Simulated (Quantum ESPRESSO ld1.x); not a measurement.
Species: Md93+. Configuration: [He] 2s2 2p4.

All-electron calculation, Dirac Kohn-Sham, relativistic LDA (MacDonald-Vosko exchange, VWN5 correlation), spin-unpolarised, spherical densities, point nucleus; open shells fill j = l - 1/2 first. Program: ld1.x of Quantum ESPRESSO 7.5.

Energy parts (hartree):
| part | energy |
|---|---|
| total | -20370.84 |
| kinetic | 29495.95 |
| electron-nucleus | -50652.27 |
| Hartree | 882.73 |
| exchange-correlation | -97.24 |

Orbitals (lengths in bohr, moments of r in powers of bohr; r(max) is where P^2 peaks):
| orbital | occ. | eigenvalue (hartree) | r(max) |
|---|---|---|---|
| 1s1/2 | 2 | -5757.8761 | 0.006782 |
| 2s1/2 | 2 | -1424.6112 | 0.04147 |
| 2p1/2 | 2 | -1400.2602 | 0.02863 |
| 2p3/2 | 2 | -1165.8803 | 0.03846 |

The highest occupied level is 2p3/2 at -31725 eV. For comparison, the ionisation energy in NIST's Atomic Spectra Database is 32000 eV (theoretical). In exact Kohn-Sham theory the highest level is minus the ionisation energy, but local and semilocal functionals leave it too shallow, through self-interaction and a potential that decays too fast; potentials with the right tail come closer. The density falls to 0.001 e/bohr^3 at r = 0.22 bohr.

Run on one thread of a shared host, so times are rough (Intel(R) Xeon(R) Processor @ 2.60GHz): 0.56 s of CPU time, 0.58 s wall, 12 iterations on 2153 mesh points.

Beside tabulated values, note that spin-unpolarised runs miss the spin-polarisation part of the exchange energy of open shells.
